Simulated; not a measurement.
Values are calculated unless marked as measured or tabulated.
The protactinium ion Pa3+, 88 electrons, occupied as [Rn] 5f2. Level of theory: Dirac Kohn-Sham, PBEsol, spin-unpolarised, spherical densities, finite nucleus; open shells fill j = l - 1/2 first; Fermi nuclear charge, rms radius 5.6995 fm (a radial shooting solver on a logarithmic mesh with Libxc functionals).

X-ray form factor f0, the Fourier transform of the density (f0(0) = 88):

sin(theta)/lambda (1/angstrom),f0 (electrons)
0.05,87.057
0.1,84.438
0.15,80.663
0.2,76.345
0.25,71.981
0.3,67.868
0.4,60.729
0.5,54.808
0.6,49.706
0.8,41.327
1,34.934
1.25,28.771
1.5,23.909
2,17.444

Timing: the run behind this took 0.21 s (wall time) on one thread (processor not recorded).
